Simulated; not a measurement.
Task: Po LXVI, configuration [Ar] 3d1. Method: Dirac Kohn-Sham, LB94 model potential, spin-unpolarised, spherical densities, finite nucleus; open shells fill j = l - 1/2 first; Fermi nuclear charge, rms radius 5.5628 fm; computed with a radial shooting solver on a logarithmic mesh with Libxc functionals.

Spin-orbit splittings of the eigenvalues, e(l+1/2) - e(l-1/2), with zeta = 2 splitting/(2l+1) and mean radii in bohr:

shell  occ.  splitting (eV)  zeta (eV)  <r> j=l-1/2  <r> j=l+1/2
2p        6            2507       1671      0.05241      0.06135
3p        6               ?          ?       0.1486       0.1626
3d        1           146.7      58.68       0.1387       0.1429

Estimate the 3p splitting.

Result: 648.2 eV (zeta = 432.1 eV).

Run time: the calculation behind this took 0.05 s of wall time on one thread (processor not recorded).
